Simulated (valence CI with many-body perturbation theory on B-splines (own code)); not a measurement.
## Sensitivity of CI+MBPT for Bk XXV

Computed by valence CI with perturbative core correlation (CI+MBPT): five valence electrons over a frozen Dirac-Fock core [Xe] 4f14, a basis of 6 s, 6 p, 5 d, 5 f, 1 g functions for each j, with the one-electron correlation potential Σ1 (screened to all orders), the two-electron term Σ2, the three-electron term Σ3, Breit, model QED; selected single and double excitations, second order for the rest, scaled by the run's own slope (own B-spline code, finite nucleus).

No measured spectrum was set against this ion. As an estimate, terms of the open shell hold to 2 to 4 % of their energy, and close levels can change places. Only levels of the ground parity were solved; by the run's estimate the other parity begins above the list, which can be wrong where configurations are misplaced.

The reference run has the lowest level (5d3/2^4 5d5/2) J=5/2 and an ionisation energy of 653.234 eV. Its largest variational space holds 10000 state functions.

Levels are named by their leading jj configuration (3d3/2^4 stands for four electrons in 3d with j = 3/2), which in mixed levels can hold well under half, so a name can repeat and another be missing. Letters in brackets count levels of one name in rising energy.

Changed runs:
A. highest l with Σ1, explicit Σ2 and valence Breit (higher l get mean screening factors) 3 → 2
B. hole-hole ladder in Σ2 on → off; Breit term on → off
C. selection threshold (hartree) 2e-08 → 2e-07
D. cutoff of virtual states (hartree) 18818 → 46.72 (bad on purpose)

Excitation energies of the reference run in cm⁻¹, and shifts in cm⁻¹:

| Level | Reference | A | B | C | D |
| --- | --- | --- | --- | --- | --- |
| (5d3/2^3 5d5/2^2) J=5/2 [a] | 92872 | -109 | +474 | 0 | -97 |
| (5d3/2^3 5d5/2^2) J=7/2 [a] | 116359 | +68 | +683 | 0 | -71 |
| (5d3/2^3 5d5/2^2) J=3/2 [a] | 119075 | +170 | +1754 | -0.2 | -77 |
| (5d3/2^3 5d5/2^2) J=11/2 | 122152 | +50 | -269 | -0.8 | -63 |
| (5d3/2^3 5d5/2^2) J=9/2 | 129790 | +116 | +481 | 0 | -57 |
| (5d3/2^3 5d5/2^2) J=5/2 [b] | 135461 | +198 | +1688 | 0 | -64 |
| (5d3/2^3 5d5/2^2) J=1/2 | 140967 | +263 | +2381 | +2.1 | -69 |
| (5d3/2^3 5d5/2^2) J=7/2 [b] | 144492 | +264 | +1432 | 0 | -43 |
| (5d3/2^3 5d5/2^2) J=3/2 [b] | 175094 | +844 | +4267 | -0.2 | -61 |
| (5d3/2^2 5d5/2^3) J=5/2 [a] | 208417 | +50 | +2210 | 0 | -179 |
| (5d3/2^2 5d5/2^3) J=7/2 [a] | 224571 | +64 | +1912 | 0 | -160 |
| (5d3/2^2 5d5/2^3) J=11/2 | 228558 | +59 | +663 | -0.8 | -154 |
| Ionisation energy (eV) | 653.234 | -0.083 | +0.021 | +0.00059 | -0.366 |

Timing: 5 timed runs behind this took 2.2 to 2.8 min of wall time each (median 2.7 min), on one thread of Arm Neoverse N1. The hosts were shared with other jobs.
